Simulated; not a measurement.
Relaxation of LiCl (multiplicity 3). Method: Hartree-Fock/6-31G, unrestricted as run.

Input:
```yaml
crystal:
  periodic: [false, false, false]
  atoms:
    - { symbol: Li, position_ang: [-0.5628, -0.5266, -0.5803] }
    - { symbol: Cl, position_ang: [0.5628, 0.5266, 0.5803] }
basis:
  gaussian: { orbitals: "6-31G" }
hamiltonian:
  xc: hf
magnetization:
  spin_polarized: true
  initial_magnetization: 2
relax:
  f_tol: 0.004
  max_steps: 150
  escape_saddle: false
```

Output:

```
[...]
relax step   4: F+E_penalty+E_count = -12704.11791511 eV  Δ(F+E_penalty+E_count) = -1.782e-1 eV  max|allowed force component| = 1.463e-1 eV/Å  Δτ_max = 0.2000 Å  (48 SCF iters, accepted)
these checks for a lower state are left out or cut short: starts, cluster_reference, orbital_swaps, neighbouring_geometries, increment
integrals: 0.00 GiB planned
279 factors; integrals over basis functions are off by at most 1.2e-4 eV
mean field: 0.05 GiB planned
mean field -12704.18832974 eV, -466.8703099098 hartree, gradient 4.4e-6 eV, S^2 2.000688; 0 other end points of the search recorded, 0 dependent functions left out
the calculation of the forces begins
reference -12704.18832974 eV, -466.8703099098 hartree; 11, 9 occupied and 11, 13 virtual orbitals, 279 factors
relax step   5: F+E_penalty+E_count = -12704.18832974 eV  Δ(F+E_penalty+E_count) = -7.041e-2 eV  max|allowed force component| = 8.046e-2 eV/Å  Δτ_max = 0.2000 Å  (30 SCF iters, accepted)
these checks for a lower state are left out or cut short: starts, cluster_reference, orbital_swaps, neighbouring_geometries, increment
integrals: 0.00 GiB planned
279 factors; integrals over basis functions are off by at most 1.5e-4 eV
mean field: 0.05 GiB planned
mean field -12704.23257003 eV, -466.8719357106 hartree, gradient 2.2e-6 eV, S^2 2.000636; 0 other end points of the search recorded, 0 dependent functions left out
the calculation of the forces begins
reference -12704.23257003 eV, -466.8719357106 hartree; 11, 9 occupied and 11, 13 virtual orbitals, 279 factors
relax step   6: F+E_penalty+E_count = -12704.23257003 eV  Δ(F+E_penalty+E_count) = -4.424e-2 eV  max|allowed force component| = 5.419e-2 eV/Å  Δτ_max = 0.2000 Å  (32 SCF iters, accepted)
these checks for a lower state are left out or cut short: starts, cluster_reference, orbital_swaps, neighbouring_geometries, increment
integrals: 0.00 GiB planned
279 factors; integrals over basis functions are off by at most 1.5e-4 eV
mean field: 0.05 GiB planned
mean field evaluation 128: about -12704.2615 eV, gradient 7.6e-5 eV
mean field -12704.26153031 eV, -466.8729999813 hartree, gradient 3.0e-6 eV, S^2 2.000609; 0 other end points of the search recorded, 0 dependent functions left out
the calculation of the forces begins
reference -12704.26153031 eV, -466.8729999813 hartree; 11, 9 occupied and 11, 13 virtual orbitals, 279 factors
relax step   7: F+E_penalty+E_count = -12704.26153031 eV  Δ(F+E_penalty+E_count) = -2.896e-2 eV  max|allowed force component| = 3.371e-2 eV/Å  Δτ_max = 0.2000 Å  (31 SCF iters, accepted)
these checks for a lower state are left out or cut short: starts, cluster_reference, orbital_swaps, neighbouring_geometries, increment
integrals: 0.00 GiB planned
278 factors; integrals over basis functions are off by at most 1.7e-4 eV
mean field: 0.05 GiB planned
mean field -12704.27864460 eV, -466.8736289199 hartree, gradient 7.2e-6 eV, S^2 2.000598; 0 other end points of the search recorded, 0 dependent functions left out
the calculation of the forces begins
reference -12704.27864460 eV, -466.8736289199 hartree; 11, 9 occupied and 11, 13 virtual orbitals, 278 factors
relax step   8: F+E_penalty+E_count = -12704.27864460 eV  Δ(F+E_penalty+E_count) = -1.711e-2 eV  max|allowed force component| = 1.877e-2 eV/Å  Δτ_max = 0.2000 Å  (48 SCF iters, accepted)
these checks for a lower state are left out or cut short: starts, cluster_reference, orbital_swaps, neighbouring_geometries, increment
integrals: 0.00 GiB planned
278 factors; integrals over basis functions are off by at most 1.7e-4 eV
mean field: 0.05 GiB planned
mean field -12704.28371942 eV, -466.8738154160 hartree, gradient 4.8e-6 eV, S^2 2.000595; 0 other end points of the search recorded, 0 dependent functions left out
the calculation of the forces begins
reference -12704.28371942 eV, -466.8738154160 hartree; 11, 9 occupied and 11, 13 virtual orbitals, 278 factors
relax step   9: F+E_penalty+E_count = -12704.28371942 eV  Δ(F+E_penalty+E_count) = -5.075e-3 eV  max|allowed force component| = 1.374e-2 eV/Å  Δτ_max = 0.0945 Å  (41 SCF iters, accepted)
these checks for a lower state are left out or cut short: starts, cluster_reference, orbital_swaps, neighbouring_geometries, increment
integrals: 0.00 GiB planned
278 factors; integrals over basis functions are off by at most 1.6e-4 eV
mean field: 0.05 GiB planned
mean field evaluation 160: about -12704.2901 eV, gradient 8.1e-5 eV
mean field -12704.29013529 eV, -466.8740511946 hartree, gradient 2.2e-6 eV, S^2 2.000589; 0 other end points of the search recorded, 0 dependent functions left out
the calculation of the forces begins
reference -12704.29013529 eV, -466.8740511946 hartree; 11, 9 occupied and 11, 13 virtual orbitals, 278 factors
relax step  10: F+E_penalty+E_count = -12704.29013529 eV  Δ(F+E_penalty+E_count) = -6.416e-3 eV  max|allowed force component| = 6.710e-3 eV/Å  Δτ_max = 0.1950 Å  (33 SCF iters, accepted)
these checks for a lower state are left out or cut short: starts, cluster_reference, orbital_swaps, neighbouring_geometries, increment
integrals: 0.00 GiB planned
278 factors; integrals over basis functions are off by at most 1.5e-4 eV
mean field: 0.05 GiB planned
mean field -12704.29301914 eV, -466.8741571742 hartree, gradient 2.2e-6 eV, S^2 2.000583; 0 other end points of the search recorded, 0 dependent functions left out
the calculation of the forces begins
reference -12704.29301914 eV, -466.8741571742 hartree; 11, 9 occupied and 11, 13 virtual orbitals, 278 factors
relax step  11: F+E_penalty+E_count = -12704.29301914 eV  Δ(F+E_penalty+E_count) = -2.884e-3 eV  max|allowed force component| = 2.989e-3 eV/Å  Δτ_max = 0.1860 Å  (35 SCF iters, accepted)
these checks for a lower state are left out or cut short: starts, cluster_reference, orbital_swaps, neighbouring_geometries, increment
integrals: 0.00 GiB planned
278 factors; integrals over basis functions are off by at most 1.7e-4 eV
mean field: 0.05 GiB planned
mean field -12704.29405001 eV, -466.8741950581 hartree, gradient 2.2e-6 eV, S^2 2.000577; 0 other end points of the search recorded, 0 dependent functions left out
the calculation of the forces begins
reference -12704.29405001 eV, -466.8741950581 hartree; 11, 9 occupied and 11, 13 virtual orbitals, 278 factors
relax step  12: F+E_penalty+E_count = -12704.29405001 eV  Δ(F+E_penalty+E_count) = -1.031e-3 eV  max|allowed force component| = 1.308e-3 eV/Å  Δτ_max = 0.1495 Å  (35 SCF iters, accepted)
these checks for a lower state are left out or cut short: starts, cluster_reference, orbital_swaps, neighbouring_geometries, increment
integrals: 0.00 GiB planned
278 factors; integrals over basis functions are off by at most 1.7e-4 eV
mean field: 0.05 GiB planned
mean field evaluation 192: about -12704.2944 eV, gradient 1.6e-5 eV
mean field -12704.29439020 eV, -466.8742075599 hartree, gradient 2.5e-6 eV, S^2 2.000572; 0 other end points of the search recorded, 0 dependent functions left out
the calculation of the forces begins
reference -12704.29439020 eV, -466.8742075599 hartree; 11, 9 occupied and 11, 13 virtual orbitals, 278 factors
relax step  13: F+E_penalty+E_count = -12704.29439020 eV  Δ(F+E_penalty+E_count) = -3.402e-4 eV  max|allowed force component| = 5.116e-4 eV/Å  Δτ_max = 0.1163 Å  (34 SCF iters, accepted)
these checks for a lower state are left out or cut short: starts, cluster_reference, orbital_swaps, neighbouring_geometries, increment
integrals: 0.00 GiB planned
278 factors; integrals over basis functions are off by at most 1.5e-4 eV
mean field: 0.05 GiB planned
mean field -12704.29448490 eV, -466.8742110400 hartree, gradient 2.4e-6 eV, S^2 2.000568; 0 other end points of the search recorded, 0 dependent functions left out
the calculation of the forces begins
reference -12704.29448490 eV, -466.8742110400 hartree; 11, 9 occupied and 11, 13 virtual orbitals, 278 factors
relax step  14: F+E_penalty+E_count = -12704.29448490 eV  Δ(F+E_penalty+E_count) = -9.470e-5 eV  max|allowed force component| = 1.481e-5 eV/Å  Δτ_max = 0.1179 Å  (35 SCF iters, accepted)
integrals: 0.00 GiB planned
278 factors; integrals over basis functions are off by at most 1.5e-4 eV
mean field: 0.05 GiB planned
mean field evaluation 224: about -12704.2341 eV, gradient 3.2e0 eV
mean field evaluation 256: about -12704.2933 eV, gradient 1.8e-4 eV
mean field evaluation 288: about -12704.2937 eV, gradient 4.1e-2 eV
mean field -12704.29448490 eV, -466.8742110400 hartree, gradient 2.4e-6 eV, S^2 2.000568; 5 other end points of the search recorded, 0 dependent functions left out
the calculation of the forces begins
reference -12704.29448490 eV, -466.8742110400 hartree; 11, 9 occupied and 11, 13 virtual orbitals, 278 factors
Total energy: -12704.29448490 eV, -466.8742110400 hartree
Atom 0 at    -1.777820    -1.663469    -1.833101 Å, force    -0.000014    -0.000013    -0.000015 eV/Å
Atom 1 at     1.777820     1.663469     1.833101 Å, force     0.000014     0.000013     0.000015 eV/Å
Dipole moment:     0.010462     0.009789     0.010787 e Å
```

Vibrations at the relaxed geometry, end of the output:

```
Total energy: -12704.29448490 eV, -466.8742110400 hartree
Atom 0 at    -1.777820    -1.663469    -1.833101 Å, force    -0.000014    -0.000013    -0.000015 eV/Å
Atom 1 at     1.777820     1.663469     1.833101 Å, force     0.000014     0.000013     0.000015 eV/Å
Dipole moment:     0.010462     0.009789     0.010787 e Å
Vibrations: 11.11 cm⁻¹, zero-point energy 0.000688 eV
```

Outcome: it ends as separated Li + Cl (closest contact Li1···Cl2 6.1 Å), SMILES [Cl].[Li]; no bound minimum reached, the pieces drift apart. Which piece holds the spin is not read from the run. Distances between the pieces and their soft modes are only loosely converged. At this level the state lies 78.2 kcal/mol above the end found at multiplicity 1. <S²> = 2.00. Bonds are judged by distance (1.2 times the sum of covalent radii, 1.32 for bridging hydrogen, 1.5 where pieces are held stiffly; atoms across a flat four-ring of two O, N, S or halogen bridges, and doubly bridged s-block atoms, are not joined). Atom labels in these lines count from 1, the log counts from 0.
